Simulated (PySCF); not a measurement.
Species: In(NH3)Et3, C6H18InN.
Structure used (PBE0-D3(BJ)/def2-SVP), in Å, numbered top down from 1:
```
atom  x, y, z in Å
In1    0.0005    0.0330   -0.5675
N2    -0.0426   -0.1051    1.8642
H3    -0.2637   -1.0511    2.1725
H4    -0.7408    0.5199    2.2651
H5     0.8605    0.1455    2.2647
C6     2.1944   -0.0101   -0.7168
C7     2.8400   -1.2374   -0.0831
H8     2.5907    0.9154   -0.2632
H9     2.4646    0.0498   -1.7851
H10    3.9420   -1.2390   -0.1684
H11    2.6137   -1.3198    0.9951
H12    2.4827   -2.1730   -0.5443
C13   -1.0431    1.9655   -0.6833
C14   -0.3468    3.0937    0.0690
H15   -2.0734    1.8265   -0.3119
H16   -1.1482    2.2300   -1.7493
H17   -0.8886    4.0550    0.0052
H18   -0.2342    2.8726    1.1455
H19    0.6705    3.2755   -0.3156
C20   -1.1340   -1.8244   -0.8819
C21   -2.4987   -1.8429   -0.2019
H22   -0.5145   -2.6702   -0.5356
H23   -1.2514   -1.9733   -1.9688
H24   -3.0492   -2.7878   -0.3628
H25   -2.4237   -1.7131    0.8926
H26   -3.1482   -1.0292   -0.5645
```

Theory: PySCF, PBE0-D3(BJ)/def2-SVP geometry optimisation, gas phase, def2 core potentials past Kr.

Question: Which atoms are bound to In1, and at what distances?

Answer: 4 atoms: C20 2.199 Å, C13 2.199 Å, C6 2.199 Å, N2 2.436 Å. The nearest atom not counted as bound is H16, at 2.75 Å (others tie with it).

Question: List the angles at In1.

Answer: 
| angle | degrees | distance of the outer atoms (Å) |
| --- | --- | --- |
| C13–In1–C20 | 119.3 | 3.80 |
| C6–In1–C20 | 119.2 | 3.79 |
| C6–In1–C13 | 119.1 | 3.79 |
| N2–In1–C13 | 95.4 | 3.43 |
| N2–In1–C20 | 94.9 | 3.42 |
| N2–In1–C6 | 94.8 | 3.42 |

Question: Describe the arrangement about In1 in numbers.

Answer: Angles from 94.8° to 119.3°; τ4 = (360° − α − β)/141° = 0.86 with α and β the two widest (0 for a square, 1 for a tetrahedron).

Question: What are the other bond lengths?

Answer: N2–H3, N2–H4, N2–H5 1.019 Å; C6–C7, C13–C14, C20–C21 1.525 Å; C6–H8 and 5 like bonds 1.104 Å; C7–H10 and 8 like bonds 1.104 Å.

Question: Give some angles away from the centre.

Answer: In1–C6–C7 114.2°.

Question: What are the rotational constants (commonest isotopes, rigid rotor)?

Answer: A = 1118, B = 1113, C = 748.8 MHz: an oblate symmetric top.

Point group: C3 (every atom within 0.08 Å of its image). Charge 0, singlet. PBE0-D3(BJ)/def2-SVP frequencies: not computed here.

One conformer stands for the species.

Run time: the PBE0-D3(BJ)/def2-SVP geometry optimisation behind this (26 atoms in its input) took 20 min of wall time on one thread of AMD EPYC, with a peak memory of 1 GiB. The host was shared, so the time is rough.
